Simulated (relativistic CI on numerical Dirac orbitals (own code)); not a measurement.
**Ra XL: sensitivity of the levels to the model**

Base calculation: Dirac-Coulomb-Breit CI, orbitals from a KLI potential per configuration, model QED (radiative potential, 1s self-energy scaled to tabulated hydrogen-like ionisation energies), unscaled Slater integrals.

Configuration list (outside the closed core [Ar] 3d10): 4s2 4p6 4d10 4f3, 4s2 4p6 4d9 4f4, 4s2 4p6 4d10 4f2 5s, 4s2 4p5 4d10 4f4, 4s2 4p6 4d10 4f2 5p, 4s2 4p6 4d10 4f 5s2, 4s 4p6 4d10 4f4, 4s2 4p6 4d10 4f 5s 5p, 4s2 4p4 4d10 4f5, 4s2 4p6 4d10 4f2 5d, 4s2 4p6 4d9 4f3 5s, 4s2 4p6 4d10 4f 5p2, 4s2 4p6 4d10 4f 5s 5d, 4s2 4p6 4d9 4f2 5s2, 4s2 4p6 4d10 4f2 5f, 4s2 4p6 4d9 4f3 5p, 4s2 4p6 4d10 4f 5p 5d, 4s2 4p6 4d10 4f2 5g, 4p6 4d10 4f5, 4s2 4p6 4d10 4f2 6s, 4s2 4p6 4d10 4f 5d2, 4s2 4p6 4d10 4f2 6p, 4s2 4p5 4d10 4f2 5s2, 4s2 4p5 4d10 4f3 5s, 4s2 4p6 4d10 4f2 6d, 4s2 4p6 4d10 4f2 6g, 4s2 4p6 4d10 4f2 7s, 4s 4p6 4d10 4f2 5s2, 4p6 4d10 4f4 5s. Levels of other configurations are missing.

The lowest level and the first level of each name with at least 55 % of one term (blank where a level has no safe partner in the second run):

```tsv
Level	Base (cm⁻¹)	Shift (cm⁻¹)
4s2 4p6 4d10 4f3 4I°_9/2	0	0
4s2 4p6 4d10 4f3 4I°_11/2	74971	0
4s2 4p6 4d10 4f3 4I°_13/2	117322	0
4s2 4p6 4d10 4f3 4F°_5/2	125690	+1
4s2 4p6 4d10 4f3 4G°_7/2	150381	+1
4s2 4p6 4d10 4f3 4D°_1/2	171097	+2
4s2 4p6 4d10 4f3 2D°_5/2	236773	+1
4s2 4p6 4d10 4f3 4D°_7/2	250298	+3
4s2 4p6 4d10 4f3 2P°_1/2	252394	+2
4s2 4p6 4d10 4f3 2I°_13/2	258806	+1
4s2 4p6 4d10 4f3 2L°_17/2	265140	+1
4s2 4p6 4d10 4f3 2F°_7/2	325377	+3
4s2 4p6 4d9 4f4 6G_3/2	2239430	+1021
```

At this charge energies of transitions that change n are usually good to better than 1 %, and those within a shell (Δn = 0) to a few per cent. Terms inside the open d or f shell come out 10 to 20 % too wide with unscaled integrals.

Q: One thing was changed in a second run, which moved the levels as shown. Which?
A. configuration mixing switched off
B. Breit term removed
C. only the first 3 configurations
D. QED terms removed
E. P86 correlation estimate

A: E. P86 correlation estimate. A correlation estimate moves all levels of a configuration together before mixing; mixed levels move by a weighted share.

LS names give the leading component of a level, which can be under half, so a name can repeat, a term be missing and a line seem to break the LS rules.

Time and hardware: two timed runs behind this took 23 s of wall time each, on one thread (processor not recorded).
